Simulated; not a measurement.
Someone proposes this structure and relaxes it. [SiF5]−, start shape: pentagonal planar.

```xyz
6

Si     0.0000     0.0000     0.0000
F      1.7722     0.0000     0.0000
F      0.5476     1.6855     0.0000
F     -1.4338     1.0417     0.0000
F     -1.4338    -1.0417     0.0000
F      0.5476    -1.6855     0.0000
```
Charge -1, spin multiplicity 1.

Calculation: PBE0/def2-TZVPD, restricted as run.

After 3 energy evaluations the energy has fallen by 0.67 kJ/mol and the intended bonds are there, in a shape that is pentagonal planar. The end point (D5h): saddle of order 2, 306i, 306i cm⁻¹. The lowest imaginary mode moves mainly F4, F5, F6, F3. The symmetry of the start probably held the run here.
Pushed off the saddle, the structure relaxes by a further 687.3 kJ/mol and now the bonds are those of the previous point, in a shape that is trigonal bipyramidal (now against before: F–Si 1.63/1.67 against 1.76 Å; sorted bond angles differing by up to 54°). The end point (D3h): minimum.

Final distances Si1–F2 1.628 Å, Si1–F3 1.669 Å, Si1–F4 1.628 Å, Si1–F5 1.628 Å, Si1–F6 1.669 Å; angles at Si1 90, 90, 90, 90, 90, 90, 120, 120, 120, 180°.

Bonds are judged by distance (1.2 times the sum of covalent radii, 1.32 for bridging hydrogen, 1.5 where pieces are held stiffly; atoms across a flat four-ring of two O, N, S or halogen bridges, and doubly bridged s-block atoms, are not joined).
